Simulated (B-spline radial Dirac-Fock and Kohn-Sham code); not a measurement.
## Magnetic form factor of the 5f shell of Th

System: the free thorium atom in the configuration [Rn] 5f2 6d2 (an excited configuration).

The run's input, task.json:

```json
{"items": [{
  "Z": 90,
  "q": 0,
  "cfg": [[1, 0, 2], [2, 0, 2], [2, 1, 6], [3, 0, 2], [3, 1, 6], [3, 2, 10], [4, 0, 2], [4, 1, 6], [4, 2, 10], [4, 3, 14], [5, 0, 2], [5, 1, 6], [5, 2, 10], [5, 3, 2], [6, 0, 2], [6, 1, 6], [6, 2, 2]],
  "A": 232,
  "rrms": 5.7848,
  "do": ["scatter"],
  "s": [0.0, 0.06, 0.08, 0.1, 0.12, 0.15, 0.19, 0.23, 0.29, 0.36, 0.45, 0.56, 0.7, 0.88, 1.1, 1.37, 1.7, 2.13, 2.65, 3.31, 4.13, 5.16, 6.44],
  "pz": [0, 0.1, 0.14, 0.2, 0.29, 0.41, 0.59, 0.84, 1.2, 1.7, 2.5, 3.5, 5.0, 7.1, 10.0, 15.0, 21.0, 30.0, 42.0, 60.0, 86.0],
  "hv_scatter": [1000, 2000, 5000, 17479.3, 20000, 100000, 500000, 1000000]
}]}
```

Run with: `python xray_run.py task.json out`

The computed values come from a radial finite-basis atomic code: Dirac-Fock densities. ⟨j_K⟩ is the integral of the 5f radial density with the spherical Bessel function j_K(4πsr), s = sin θ/λ.

| s (Å⁻¹) | ⟨j0⟩ | ⟨j2⟩ | ⟨j4⟩ | ⟨j6⟩ |
| --- | --- | --- | --- | --- |
| 0 | 1.0000 | 0.0000 | 0.0000 | 0.0000 |
| 0.06 | 0.7962 | 0.0677 | 0.0083 | 0.0014 |
| 0.08 | 0.7052 | 0.0906 | 0.0146 | 0.0034 |
| 0.1 | 0.6192 | 0.1096 | 0.0206 | 0.0058 |
| 0.12 | 0.5393 | 0.1253 | 0.0264 | 0.0083 |
| 0.15 | 0.4313 | 0.1433 | 0.0346 | 0.0117 |
| 0.19 | 0.3100 | 0.1574 | 0.0449 | 0.0160 |
| 0.23 | 0.2138 | 0.1618 | 0.0544 | 0.0203 |
| 0.29 | 0.1105 | 0.1543 | 0.0659 | 0.0267 |
| 0.36 | 0.0384 | 0.1326 | 0.0741 | 0.0337 |
| 0.45 | -0.0039 | 0.0973 | 0.0763 | 0.0409 |
| 0.56 | -0.0150 | 0.0577 | 0.0693 | 0.0456 |
| 0.7 | -0.0067 | 0.0230 | 0.0528 | 0.0454 |
| 0.88 | 0.0062 | 0.0024 | 0.0306 | 0.0380 |
| 1.1 | 0.0116 | -0.0024 | 0.0118 | 0.0254 |
| 1.37 | 0.0088 | 0.0011 | 0.0015 | 0.0122 |

Radial moments of the shell: ⟨r²⟩ = 11.98, ⟨r⁴⟩ = 957.5, ⟨r⁶⟩ = 194300 in powers of bohr.
